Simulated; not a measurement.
The gradient vanishes at this geometry of GeH5.

```xyz
6

Ge     0.0000     0.0000     0.0745
H      0.0000     0.0000     1.5951
H      1.5156     0.0000    -0.4174
H      0.0000     1.5156    -0.4174
H     -1.5156     0.0000    -0.4174
H      0.0000    -1.5156    -0.4174
```
Charge 0, spin multiplicity 2.

Task: Minimum or saddle, according to frozen-core MP2/def2-TZVP, unrestricted?

Result: First-order saddle, 461i cm⁻¹. Vibrational wavenumbers (cm⁻¹): 461i, 140, 140, 770, 878, 878 (the lowest ones). The lowest imaginary mode moves mainly H4, H3, H6, H5. Stepping along it and relaxing lowers the energy by 9.61 kJ/mol: the bonds are kept, in a shape that is trigonal bipyramidal (that point against this one: Ge–H 1.53/1.66 against 1.52/1.59 Å; sorted bond angles differing by up to 36°), and the point group is then D3h (first-order saddle, 426i cm⁻¹). Further pushes lead 79.1 kJ/mol lower still, to a shallow minimum of a very loose contact (lowest mode 32 cm⁻¹) (separated GeH4 + H (closest contact H···H 3.9 Å), [GeH4].[H]; C3v). At the final point <S²> of the reference = 0.75. At the end point: Which piece holds the spin is not read from the run. At the end point: Distances between the pieces and their soft modes are only loosely converged.
